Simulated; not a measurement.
Md2+, configuration [Rn] 5f13. Method: scalar-relativistic Kohn-Sham, BLYP, spin-unpolarised, spherical densities, finite nucleus; Fermi nuclear charge, rms radius 5.89 fm (estimated from 0.836 A^(1/3) + 0.57 fm); computed with a radial shooting solver on a logarithmic mesh with Libxc functionals.

Unscreened Slater integrals over Kohn-Sham orbitals (eV).

| integral | value |
|---|---|
| F0(5f,5f) | 23.142 |
| F2(5f,5f) | 11.320 |
| F4(5f,5f) | 7.3530 |
| F6(5f,5f) | 5.3878 |
| F0(5f,6p) | 17.768 |
| F2(5f,6p) | 7.5754 |
| G2(5f,6p) | 4.8537 |
| G4(5f,6p) | 3.5661 |
| F0(5f,6s) | 21.041 |
| G3(5f,6s) | 6.3980 |
| F0(5f,5d) | 27.076 |
| F2(5f,5d) | 12.890 |
| F4(5f,5d) | 8.3472 |
| G1(5f,5d) | 15.472 |
| G3(5f,5d) | 9.5741 |
| G5(5f,5d) | 6.8407 |
| F0(6p,6p) | 15.556 |
| F2(6p,6p) | 8.4657 |
| F0(6p,6s) | 17.243 |
| G1(6p,6s) | 10.346 |
| F0(6p,5d) | 19.168 |
| F2(6p,5d) | 6.0738 |
| G1(6p,5d) | 1.6687 |
| G3(6p,5d) | 1.6015 |
| F0(6s,6s) | 19.912 |
| F0(6s,5d) | 23.517 |
| G2(6s,5d) | 4.0058 |
| F0(5d,5d) | 33.515 |
| F2(5d,5d) | 17.695 |
| F4(5d,5d) | 12.078 |

Derived for the open shells (J is the average intra-shell exchange parameter used in DFT+U). 5f: F4/F2 = 0.650, F6/F2 = 0.476, J = (286 F2 + 195 F4 + 250 F6)/6435 = 0.9352 eV.

Time and hardware: the run behind this needed 0.23 s of wall time on one thread (processor not recorded).
